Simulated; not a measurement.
Reactions of `[OH][AlH][CH2][GeH3]`.

Computed with an electronic-structure code on PBE0-D4/def2-TZVP structures; ΔE is electronic, products minus reactants. CCSD(T)/CBS adds triple-zeta CCSD(T) − MP2 to the extrapolated MP2 energy (def2 sets, frozen cores). This one scheme is used for every species. def2 core potentials past Kr. For Ge, Sn outer-core shells are correlated without core-valence functions, which leaves a few kJ/mol of doubt a bond. Scalar relativity is left out up to krypton. One conformer a species, not always the lowest.

(1) Order these by ΔE at CCSD(T)/CBS, lowest first. (Best estimate.)
A. `[OH][AlH][CH2][GeH3]` + H–F → `[F][AlH][CH2][GeH3]` + H₂O
B. `[OH][AlH][CH2][GeH3]` + `OC(F)O[SiH2]F` → `O[CH](F)[GeH3]` + `[OH][AlH][CH2]O[SiH2]F`
C. `[OH][AlH][CH2][GeH3]` + `C=CN[SiH2]Cl` → `C=C[N]([GeH3])[SiH2]Cl` + `[CH3][AlH][OH]`
D. `[OH][AlH][CH2][GeH3]` + `BC#CF` → `FC#[C][GeH3]` + `B[CH2][AlH][OH]`
E. `[OH][AlH][CH2][GeH3]` + `[SH][SnH3]` → `[GeH3][SnH3]` + `[OH][AlH][CH2]S`
F. `[OH][AlH][CH2][GeH3]` + HCl → `Cl[CH2][GeH3]` + `[OH][AlH2]`

Largest T1 diagnostic: 0.014, for `BC#CF`.

## Answers

(1) A (-50.0 kJ/mol), C (-15.8 kJ/mol), D (-6.1 kJ/mol), E (+65.8 kJ/mol), F (+89.6 kJ/mol), B (+129.0 kJ/mol).

Wall-clock times of runs on species here: PBE0-D4/def2-TZVP vibrational analysis (16 runs), 0.8 s to 2.5 min each. They ran on 2 to 4 threads of various Arm Neoverse and Intel Xeon processors (where recorded). Some shared hosts; development build.
